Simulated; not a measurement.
Values are calculated unless marked as measured or tabulated.
Exchange energies: the exact (Fock) value of the Kohn-Sham orbitals and density-functional approximations, in hartree. Species: Og [Rn] 5f14 6d10 7s2 7p6; Si2+ [Ne] 3s2. Code: a radial shooting solver on a logarithmic mesh with Libxc functionals. Model: non-relativistic Kohn-Sham, exchange-only PBE, spin-polarised, spherical densities, point nucleus. Every spin shell is full or empty, so the densities are truly spherical. Functionals are evaluated on that one density, not self-consistently.

functional        Og      Si2+
exact       -645.688  -19.7313
LDA          -624.89   -18.089
PBE          -643.38   -19.643
revPBE       -643.76   -19.735
PW91         -645.67   -19.724
OPTX         -660.46   -19.738
G96          -648.57   -19.759
revTPSS      -639.88   -19.669
r2SCAN       -643.75   -19.740
Tao-Mo       -640.23   -19.737
TASK         -635.32   -19.131

Of two timed runs behind this, the shorter took 0.1 s of wall time and the longer 0.32 s, on one thread (processor not recorded).
